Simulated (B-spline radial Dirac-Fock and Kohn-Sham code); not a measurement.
# Auger decay of the 3s hole in No²⁺

System: No²⁺, configuration 1s2 2s2 2p6 3s2 3p6 3d10 4s2 4p6 4d10 4f14 5s2 5p6 5d10 5f14 6s2 6p6, inside a Watson sphere of charge -2 and radius 2.4 Å (a model of the Madelung potential; inside it an electron's potential energy is raised by 12.0 eV).

Input file task.json (cfg lists n, l and occupation; rrms is the nuclear radius in fm):

```json
{"items": [{
  "Z": 102,
  "q": 2,
  "cfg": [[1, 0, 2], [2, 0, 2], [2, 1, 6], [3, 0, 2], [3, 1, 6], [3, 2, 10], [4, 0, 2], [4, 1, 6], [4, 2, 10], [4, 3, 14], [5, 0, 2], [5, 1, 6], [5, 2, 10], [5, 3, 14], [6, 0, 2], [6, 1, 6]],
  "A": 259,
  "rrms": 5.8989,
  "watson": [-2, 2.4],
  "do": ["binding", "quiet", "decay"],
  "holes": ["K", "L1", "L2", "L3", "M1", "M2", "M3", "M4", "M5", "N1", "N2", "N3", "N4", "N5", "N6", "N7"]
}]}
```

Command: `python xray_run.py task.json out`

The computed values come from a B-spline atomic structure program: independent-particle radiative and Coulomb Auger rates from relativistic LDA hole-state orbitals, with Dirac-Fock energies. Kinetic energies are configuration averages from the vacuum level; the two-hole energies are estimated from single-hole states.

| transition | kinetic energy (eV) | width (meV) | share (%) |
| --- | --- | --- | --- |
| M1-M2O2 | 5.70 | 365 | 1.7 |
| M1-M3N2 | 14.24 | 1030 | 4.8 |
| M1-M2O3 | 116.6 | 412 | 1.9 |
| M1-M2O4 | 247.7 | 243 | 1.1 |
| M1-M2O5 | 264.5 | 301 | 1.4 |
| M1-M3N3 | 444.4 | 532 | 2.5 |
| M1-M4N1 | 487.3 | 562 | 2.6 |
| M1-M5N1 | 773.4 | 747 | 3.5 |
| M1-M3N5 | 842.1 | 555 | 2.6 |
| M1-M4N3 | 1123.0 | 256 | 1.2 |
| M1-M3N6 | 1268.0 | 4280 | 19.9 |
| M1-M3N7 | 1290.1 | 5020 | 23.4 |
| M1-M5N3 | 1409.4 | 275 | 1.3 |
| M1-M3O1 | 1443.5 | 230 | 1.1 |
| M1-M3O2 | 1531.9 | 249 | 1.2 |
| M1-M5N4 | 1731.6 | 240 | 1.1 |
| M1-M5N5 | 1808.9 | 310 | 1.4 |
| M1-M3O6 | 1939.8 | 395 | 1.8 |
| M1-M3O7 | 1942.4 | 445 | 2.1 |
| M1-M4N6 | 1951.4 | 210 | 1.0 |
| M1-M4N7 | 1970.0 | 209 | 1.0 |
| M1-M5N6 | 2234.3 | 271 | 1.3 |
| M1-M5N7 | 2257.6 | 380 | 1.8 |
| M1-N1N5 | 4459.6 | 216 | 1.0 |

Coster-Kronig rates are the weakest part of this model and often come out 1.5 to 2.5 times too large. The listed channels hold 83 % of the non-radiative rate. Summed by principal shells, of 21.5 eV in all: MMN 72.5 %, MMO 17.0 %, MNN 6.3 %, MNO 2.1 %, MMP 1.6 %.
